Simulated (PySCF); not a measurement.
Geometry (Å), atoms numbered from 1 in this order:
```xyz
13

In    1.3681    1.4873   -0.0399
H     3.1062    1.5594    0.0297
H     0.4606    2.9773   -0.0847
C     0.2485   -0.4013   -0.0445
C    -0.6986   -0.4776   -1.2364
C    -0.4951   -0.5671    1.2773
H     0.9991   -1.2050   -0.1308
H    -0.1701   -0.4321   -2.2025
H    -1.4378    0.3413   -1.2271
H    -1.2719   -1.4238   -1.2276
H    -1.0677   -1.5136    1.2938
H     0.1826   -0.5891    2.1466
H    -1.2238    0.2442    1.4463
```

Geometry: PBE0-D3(BJ)/def2-SVP; GIAO shifts from PySCF 2.14, gas phase, scalar relativity only through the core potential, averaged over equivalent atoms.

At KT2/pcSseg-1 (def2-TZVP on In) (146 basis functions, 15 s wall time on 1 thread of an x86-64 server CPU, shared host):
| atoms | δ (ppm) |
| --- | --- |
| H2/H3 | 6.86 |
| H7 | 2.13 |
| H8/H9/H10/H11/H12/H13 | 1.38 |
| C4 | 32.2 |
| C5/C6 | 22.4 |

δ = σ(ref) − σ, references computed at the same level: 1H (31.18 ppm), 13C (183.22 ppm) against TMS.

Question: Estimate the result of repeating the calculation with PBE0/pcSseg-1 (def2-TZVP on In).

Answer: 
| atoms | δ at PBE0/pcSseg-1 (def2-TZVP on In) | change |
| --- | --- | --- |
| H2/H3 | 6.46 | -0.40 |
| H7 | 1.76 | -0.37 |
| H8/H9/H10/H11/H12/H13 | 1.31 | -0.07 |
| C4 | 25.4 | -6.8 |
| C5/C6 | 21.6 | -0.8 |

Scale: 1H (31.27 ppm) and 13C (184.41 ppm) against TMS (reference shieldings calculated alike).

The largest change is at C4 (carbon bonded to 2 C, In, H). Cost: 146 basis functions, 8.7 s wall time on 1 thread of an x86-64 server CPU, shared host.

In is described by an effective core potential, so it has no shielding of its own here; spin–orbit effects on the atoms bonded to it, which can be large, are absent, and the values of these neighbours are rough.
